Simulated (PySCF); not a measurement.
A GIAO shielding run with PySCF (density fitting, non-relativistic, gas phase) on `NC(=S)c1cccnc1`, C$_{6}$H$_{6}$N$_{2}$S:

```
{"job": {"kind": "nmr", "xc": "PBE0", "basis": "pcSseg-1"}, "charge": 0, "multiplicity": 1}
N     -2.551072     0.588056     0.393419
C     -1.701796     0.054407    -0.501577
S     -2.256767    -0.494183    -1.951609
C     -0.279100     0.010951    -0.163403
C      0.557632    -0.945925    -0.741054
C      1.899329    -0.954696    -0.412649
C      2.364216    -0.006100     0.488592
N      1.589139     0.921861     1.023313
C      0.311012     0.935500     0.703877
H     -2.257000     0.857789     1.316543
H     -3.529764     0.622522     0.159527
H      0.139401    -1.663731    -1.431519
H      2.570171    -1.682286    -0.841212
H      3.401758     0.020383     0.793171
H     -0.261572     1.743443     1.142668
```

Hardware: 1 thread of an Arm Neoverse V1, shared host. The job also computes population analyses, field gradients, ring-centre shieldings.

Q: How large is the calculation?

A: 72 electrons, 190 basis functions and 995 auxiliary functions.

Q: How long does it take?

A: 30 s of wall time, with 14 SCF cycles and 5 response iterations. Times on a shared host scatter by some tens of per cent.
